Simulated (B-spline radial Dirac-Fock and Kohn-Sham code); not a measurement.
Neutral rutherfordium: differential elastic cross section for electrons at 10 keV

These are calculated numbers from an atomic code on a B-spline grid; the model is relativistic (Dirac) partial waves in the static field of the Dirac-Fock atom with Furness-McCarthy exchange, without polarisation or absorption potentials.

The run's input, task.json:

```json
{"items": [{
  "Z": 104,
  "q": 0,
  "cfg": [[1, 0, 2], [2, 0, 2], [2, 1, 6], [3, 0, 2], [3, 1, 6], [3, 2, 10], [4, 0, 2], [4, 1, 6], [4, 2, 10], [4, 3, 14], [5, 0, 2], [5, 1, 6], [5, 2, 10], [5, 3, 14], [6, 0, 2], [6, 1, 6], [6, 2, 2], [7, 0, 2]],
  "A": 267,
  "rrms": 5.9532,
  "do": "elastic",
  "energies": [[10000, 0]],
  "theta": [0, 1, 2, 3, 5, 7, 10, 15, 20, 25, 30, 40, 50, 60, 70, 80, 90, 100, 110, 120, 130, 140, 150, 160, 170, 180]
}]}
```

Launch: `python xray2_run.py task.json out`

```
θ (°)  dσ/dΩ (a₀²/sr)  Sherman function
    0             480             0.000
    1             350             0.000
    2             177             0.000
    3            88.4             0.000
    5            28.3             0.000
    7            11.2             0.000
   10            3.87            -0.002
   15            1.24            -0.005
   20           0.561            -0.001
   25           0.291             0.014
   30           0.170             0.035
   40          0.0742             0.030
   50          0.0410            -0.073
   60          0.0282            -0.151
   70          0.0219            -0.080
   80          0.0171             0.101
   90          0.0122             0.307
  100         0.00781             0.443
  110         0.00512             0.269
  120         0.00512            -0.273
  130         0.00811            -0.471
  140          0.0135            -0.384
  150          0.0202            -0.263
  160          0.0266            -0.161
  170          0.0311            -0.076
  180          0.0328             0.000
```

The total elastic cross section is 3.97 a₀², the first transport cross section 0.226 a₀² and the second, weighted with (3/2) sin²θ, 0.326 a₀². The mean deflection is ⟨1 − cos θ⟩ = 0.0568, and 1.7 % of the collisions scatter beyond 90°.

On this grid of angles the cross section has a minimum near 110°.
